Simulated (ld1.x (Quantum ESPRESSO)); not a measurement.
# Building the TM semilocal potential for neptunium (PBEsol, scalar-relativistic).

```json
{
  "Element": "neptunium (Np)",
  "Generator": "ld1.x (Quantum ESPRESSO) 7.5",
  "Type": "norm-conserving Troullier–Martins (semilocal form)",
  "Functional": "PBEsol",
  "Relativity": "scalar-relativistic",
  "Frozen core": "[Xe] 4f14 5d10",
  "Valence charge": "15",
  "Reference configuration": "5f4 6s2 6p6 6d1 7s2 7p0",
  "Partial waves": "6p (bound): rc 2.65 bohr; 6d (bound): rc 3.65 bohr; 5f (bound): rc 1.10 bohr; 6s (bound): rc 1.35 bohr",
  "Local potential": "the s channel",
  "Core correction": "Bessel-smoothed model core inside 1.15 bohr"
}
```

Occupied shells without a wave of their own: 7s. They enter only through the test configuration that unscreens the potential, and ld1.x also counts them in the model core charge.

All-electron outer shells of the reference configuration (PBEsol, scalar-relativistic, ld1.x):

```csv
shell,level (eV),outermost node (bohr),outermost maximum (bohr)
5p,-217.27,0.40,0.69
5d,-104.61,0.42,0.78
6s,-50.01,0.76,1.32
6p,-24.01,0.87,1.58
7s,-4.34,1.71,3.42
5f,-4.29,0.43,1.02
6d,-2.29,1.05,2.35
7p,-1.11,2.17,4.85
```

What the tests gave:

| Quantity | Value |
| --- | --- |
| Cutoffs needed | 160 Ry and 180 Ry (the cutoffs (Ry, on a coarse ladder) from which the occupation-weighted sum of valence levels, in a spherical-Bessel basis at the reference potential, stays within 10 and 1 mRy of its value at 400 Ry) |
| Ghost test | no extra level below or beside the all-electron valence levels (p, d, f, s tested); the semilocal form is local in each channel, so this says nothing of the separable form that plane-wave codes build from it (spherical-Bessel basis up to 400 Ry, 20 bohr box) |
| Largest excitation error | -1558 meV (all-electron minus pseudo) for 5f3 6s2 6p6 6d0 7s0 7p0, out of 7 test configurations |

ld1.x takes every shell without a wave as core, so the model core holds the 7s electrons as well and exchange and correlation see them twice. This cancels in the reference configuration, but the file is broken for other ones, and its errors say nothing about a proper core correction.

Generation and tests took about 2.4 s on one core of a shared server CPU.
